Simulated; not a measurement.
Results of a calculation; reference values are marked as such.
Q: The table gives one normalised radial function P(r) = r R(r) (large component) of Cf3+ in [Rn] 5f9 (r in bohr). Code: a radial shooting solver on a logarithmic mesh with Libxc functionals. Model: Dirac Kohn-Sham, PBEsol, spin-unpolarised, spherical densities, point nucleus; open shells are shared between the two j in proportion to 2j + 1; speed of light set to 205.554 atomic units (1.5 times the physical value, a model run).

r           P
0.001481   0.0024
0.002355   0.0057
0.003716   0.0130
0.005862   0.0283
0.009249   0.0575
0.01459    0.1050
0.02321    0.1586
0.03662    0.1582
0.05777    0.0156
0.09115   -0.2077
0.1438    -0.1215
0.2287     0.2960
0.3609     0.0455
0.5694    -0.4832
0.8983     0.1958
1.417      0.9106
2.236      0.5870
3.557      0.1151
5.611      0.0051

Which n and l does it have? It may be an empty orbital.

A: n = 6, l = 1: the number of nodes gives n - l - 1 = 4, the rise at small r points to l (this Dirac orbital starts as r^gamma with gamma = sqrt((l + 1)^2 - (Z/c)^2) = 1.94; the j = 3/2 orbital of l + 1 starts with the same power, but with a smaller coefficient, and then steepens), and the extent must fit the shell. The curve is that of 6p3/2; the two j differ most near the nucleus, where j = l - 1/2 has the larger amplitude, and in heavy atoms j = l - 1/2 is also the more compact. 6p3/2: eigenvalue -48.070 eV, 4 radial nodes at r = 0.0596, 0.165, 0.372, 0.825 bohr, <r> = 1.68 bohr, 90 % of the charge inside 2.41 bohr.

Run time: the run behind this needed 0.31 s on one thread (processor not recorded).
